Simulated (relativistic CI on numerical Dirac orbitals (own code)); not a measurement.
Slater and spin-orbit integrals, Th70+

Method of calculation: Dirac-Coulomb-Breit CI, KLI orbitals optimised for each configuration, model QED (radiative potential, 1s self-energy scaled to tabulated hydrogen-like ionisation energies), unscaled Slater integrals (own radial code, finite nucleus).

Slater integrals F^k, G^k are unscaled and averaged over j, outside the closed core [Ne]; ζ comes from projecting the Hamiltonian with its Breit term on Σ l·s of the shell.

- 3s²3p⁶3d²: F^2(3d,3d) = 783200, F^4(3d,3d) = 506640, ζ(3d) = 610540 cm⁻¹; <r>(3d) = 0.1308, <r^2>(3d) = 0.01978 (bohr units).
- 3s²3p⁵3d³: ζ(3p) = 4.7759e+06, F^2(3d,3d) = 782470, F^4(3d,3d) = 506150, F^2(3p,3d) = 673840, G^1(3p,3d) = 707950, G^3(3p,3d) = 474520, ζ(3d) = 606970 cm⁻¹; <r>(3p) = 0.1452, <r^2>(3p) = 0.02456, <r>(3d) = 0.1309, <r^2>(3d) = 0.01982 (bohr units).
- 3s3p⁶3d³: F^2(3d,3d) = 782250, F^4(3d,3d) = 506000, G^2(3s,3d) = 565620, ζ(3d) = 609190 cm⁻¹; <r>(3s) = 0.1447, <r^2>(3s) = 0.02404, <r>(3d) = 0.131, <r^2>(3d) = 0.01983 (bohr units).

(1) Give the Racah parameters of the d shell in 3s²3p⁶3d².

Averages of the first 10 configurations, taken without configuration mixing, which lowers the lowest level and can move excited configurations by several eV; other configurations of the list can lie among them:

```csv
Configuration,Parity,States,Average energy above the lowest level (eV)
3s²3p⁶3d²,even,45,235.2
3s²3p⁵3d³,odd,720,1014.8
3s3p⁶3d³,even,240,1914.9
3s²3p⁶3d4s,even,20,3411.3
3s²3p⁶3d4p,odd,60,3758.8
3s²3p⁶3d4d,even,100,4074.6
3s²3p⁵3d²4s,odd,540,4177.9
3s²3p⁶3d4f,odd,140,4261.3
3s²3p⁵3d²4p,even,1620,4525.8
3s²3p⁵3d²4d,odd,2700,4840.8
```

Answers

(1) B = F²/49 − 5F⁴/441 = 10240 cm⁻¹ and C = 35F⁴/441 = 40209 cm⁻¹.

Timing: the calculation behind this needed 1.6 s of wall time on one thread of Arm Neoverse N1. The host was shared with other jobs.
